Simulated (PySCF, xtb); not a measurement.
Al2(mu-Me)2(H)4 (C₂H₁₀Al₂), SMILES [AlH2][CH3].[AlH2][CH3] (of the two monomers; the molecule is their bridged dimer), neutral, multiplicity 1.

GFN2-xTB (xtb 6.7.1) at its own geometry gives an orbital gap of 5.13 eV and a dipole moment of 1.64 D.

Coordinates come from a ωB97X-D3(BJ)/def2-SVP optimisation. The isomer is the one that the SMILES or the coordinates give; other isomers of the formula were not compared.

Task: What does M06-2X/def2-TZVP (PySCF) give? (The exact figures need the calculation; the answer reports its results.)

Result: gap 9.84 eV (levels -9.35 and 0.49 eV), dipole 0.60 D.
